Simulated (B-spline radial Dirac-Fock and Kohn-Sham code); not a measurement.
# Binding energies of Lr⁹⁵⁺

System: Lr⁹⁵⁺, 1s2 2s2 2p4; nuclear rms radius 5.9465 fm (A = 266).

Level of theory: Dirac-Fock energy differences between relaxed states, corrected for Breit and QED terms; a radial atomic solver. Electron correlation is not included. Energies are counted from the vacuum level.

All terms are in eV, carry their sign (relaxation lowers the binding energy) and add up to the binding energy; ⟨r⟩ is the mean radius of the orbital in the initial state.

```csv
subshell,−ε (Koopmans),relaxation,Breit,QED,binding energy,⟨r⟩ (bohr)
K (1s),166381.6,-24.53,-635.28,-389.69,165332.1,0.011
L1 (2s),41304.0,-2.66,-80.01,-73.41,41147.9,0.046
"L2,3 (2p)",35880.6,-2.88,-80.39,-12.32,35785.0,0.048
```

For the deepest level, K (1s), the Breit terms make up -0.384 % of the binding energy, QED -0.236 % and orbital relaxation -0.015 %.

Going to the tabulated ground configuration of the next ion removes an electron from L2,3 (2p), computed at 35785.0 eV. NIST lists 33400 ± 400 eV as the ionisation energy of this species (theoretical), -2384.97 eV from the computed value. Where a p, d or f shell is open in either ion the computed value averages over both j values and all terms, while the table refers to the lowest levels; that difference holds spin-orbit splitting (largest in heavy or highly charged ions), term energies where several electrons share open shells, and correlation, and it can reach 10 % or more.
